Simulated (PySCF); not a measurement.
# Where the electron goes

CH₄BBrS.
SMILES with atom numbers: `[CH3:1][S:2][BH:3][Br:4]` (hydrogens: H5, H6, H7 on C1; H8 on B3)

Computed with TDDFT B3LYP/def2-SVPD, vertical, gas phase, core orbitals frozen in the response in PySCF 2.14.0, density-fitted response routines. Geometry: PBE0-D3(BJ)/def2-SVP, one conformer, isolated molecule. Relativistic effects, spin–orbit coupling among them, are left out although an element past zinc is present. Torsions of this conformer, `[CH3:1][S:2][BH:3][Br:4]`: C1–S2–B3–Br4 0°.

Kohn–Sham orbitals with the atoms that hold most of them (Löwdin shares over 4%, at most four atoms; ? is withheld):

| orbital | ε (eV) | atoms |
| --- | --- | --- |
| LUMO+2 | 0.46 | S2 41%, B3 27%, Br4 12%, C1 10% |
| LUMO+1 | -0.36 | S2 28%, Br4 24%, B3 19%, C1 13% |
| LUMO | -1.49 | ? |
| HOMO | -7.58 | ? |
| HOMO-1 | -7.98 | Br4 72%, B3 10%, S2 10%, H8 5% |
| HOMO-2 | -9.02 | S2 48%, Br4 18%, C1 14%, B3 12% |
| HOMO-3 | -9.02 | Br4 66%, B3 18%, S2 10% |

(1) Which atoms hold the HOMO, and with what shares?

(2) Give the leading atoms of the LUMO.

(3) The HOMO–LUMO gap is 6.09 eV. Where does the response calculation put the lowest singlet, and from which orbitals?

(4) One configuration dominates each of S1, S2, S3 and S5. Which, and how do the shares of the two leading atoms of either orbital change from the occupied to the empty one?

Answers

(1) S2 (bonded to B and C) 55%; Br4 (bonded to B) 18%; B3 (bonded to Br, S and H) 13%; C1 (bonded to S and 3 H) 9%.

(2) B3 (bonded to Br, S and H) 46%; S2 (bonded to B and C) 24%; Br4 (bonded to B) 19%; H8 (bonded to B) 8%.

(3) S1 is at 5.25 eV (f = 0.0000), 0.84 eV below the gap, made of HOMO-1→LUMO (100%). Its leading pair isn't HOMO and LUMO; the energies of that pair differ by 6.48 eV. 

(4) 
- S1 (5.25 eV, f 0.0000), HOMO-1→LUMO (100%): Br4 72% → 19%, B3 10% → 46%, S2 10% → 24%
- S2 (5.61 eV, f 0.184), HOMO→LUMO (94%): S2 55% → 24%, Br4 18% → 19%, B3 13% → 46%
- S3 (6.18 eV, f 0.0006), HOMO→LUMO+1 (93%): S2 55% → 28%, Br4 18% → 24%
- S5 (6.71 eV, f 0.037), HOMO-1→LUMO+1 (95%): Br4 72% → 24%, B3 10% → 19%, S2 10% → 28%

Löwdin shares depend on the basis, the more so with diffuse functions.

Time: 53 s of wall time. Hardware: one thread, Arm Neoverse V1, no GPU, shared host.
